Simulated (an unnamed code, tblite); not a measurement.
Two members of one family (Series CoX2), computed with the unnamed code in the gas phase. The two geometries come from different levels. HOMO and LUMO are taken over both spins. Binding counts from free atoms in the multiplicity of their measured ground term, without zero-point energy. Names give formal oxidation states. A dash marks a value that wasn't run or was left out as unsound. The structures are stationary points that may keep the symmetry of their start. Remarks come from the PBE and PBE0 runs and from stability tests at other levels; not every state was tested.

First: CoMe2 (quartet, charge 0, PBE0-D4/def2-TZVP geometry).

```
atom    x (Å)    y (Å)    z (Å)
 Co1  -0.4643   0.2891   0.2226
  C2  -1.0884  -1.5315  -0.2496
  H3  -0.9543  -1.7303  -1.3180
  H4  -2.1530  -1.6626  -0.0217
  H5  -0.5360  -2.2946   0.3086
  C6   1.0686   1.5426   0.2576
  H7   1.8891   1.1454   0.8649
  H8   0.7845   2.5127   0.6856
  H9   1.4538   1.7294  -0.7501
```

| level | HOMO (eV) | LUMO (eV) | gap (eV) | binding per atom (eV) |
| --- | --- | --- | --- | --- |
| PBE-D4/def2-TZVP | -4.98 | -4.15 | 0.83 | – |
| r2SCAN-D4/def2-TZVP | -5.41 | -3.56 | 1.85 | 3.48 |
| PBE0-D4/def2-SVP | -6.25 | -2.31 | 3.93 | 3.50 |
| PBE0-D4/def2-TZVP | -6.38 | -2.48 | 3.90 | 3.47 |
| BHLYP-D4/def2-TZVP | -7.41 | -1.22 | 6.19 | 3.41 |

Metal–donor distances: 2 × C 1.98 Å. The relaxed doublet lies at -0.46 eV (LDA (SPW92)/def2-TZVP) to 1.26 eV (BHLYP-D4/def2-TZVP) from the quartet, so the order hangs on the level. Remarks: doublet lower at PBE.

Second: Co(OMe)2 (quartet, charge 0, r2SCAN-D4/def2-SVP geometry).

```xyz
11

Co    0.003   -0.039    0.009
O    -0.078    0.344    1.668
C    -0.144    0.686    2.997
H    -0.936    1.438    3.186
H     0.813    1.118    3.355
H    -0.366   -0.195    3.633
O     0.084   -0.408   -1.653
C     0.143   -0.676   -2.999
H     0.351    0.240   -3.589
H    -0.812   -1.100   -3.373
H     0.942   -1.408   -3.234
```

Task: Estimate the same table for the second.

Result: 
```json
{"level": "PBE-D4/def2-TZVP", "HOMO (eV)": "-4.96", "LUMO (eV)": "-4.47", "gap (eV)": "0.49", "binding per atom (eV)": "3.89"}
{"level": "r2SCAN-D4/def2-TZVP", "HOMO (eV)": "-5.32", "LUMO (eV)": "-3.70", "gap (eV)": "1.61", "binding per atom (eV)": "3.81"}
{"level": "PBE0-D4/def2-SVP", "HOMO (eV)": "-6.80", "LUMO (eV)": "-1.49", "gap (eV)": "5.30", "binding per atom (eV)": "3.81"}
{"level": "PBE0-D4/def2-TZVP", "HOMO (eV)": "-7.04", "LUMO (eV)": "-2.11", "gap (eV)": "4.93", "binding per atom (eV)": "3.76"}
{"level": "BHLYP-D4/def2-TZVP", "HOMO (eV)": "-8.71", "LUMO (eV)": "0.22", "gap (eV)": "8.93", "binding per atom (eV)": "3.63"}
```

Metal–donor distances: 2 × O 1.70 Å. Remarks: spin-contaminated (⟨S²⟩ up to 1.56) (doublet).

Timing: 33 timed runs behind this (inputs of 9 to 11 atoms) needed up to 51 s of wall time each (median 8 s), on 1 to 4 threads of AMD EPYC 9R14 or Arm Neoverse V2. Of these: PBE0-D4/def2-SVP single point in the unnamed code (2 runs, 9 to 11 atoms), 3.1 to 9 s each on 4 threads; PBE-D4/def2-TZVP single point in the unnamed code (4 runs, 9 to 11 atoms), 4.7 to 44 s each on 4 threads; BHLYP-D4/def2-TZVP single point in the unnamed code (3 runs, 9 to 11 atoms), 9 to 19 s each on 4 threads; PBE0-D4/def2-TZVP single point in the unnamed code (4 runs, 9 to 11 atoms), 10 to 51 s each on 4 threads; r2SCAN-D4/def2-SVP relaxation in the unnamed code (11 atoms), 31 s on 4 threads; PBE0-D4/def2-TZVP relaxation in the unnamed code (9 atoms), 49 s on 4 threads. This isn't a like-for-like benchmark. The hosts were shared, so the times are rough. The unnamed code was a development build.
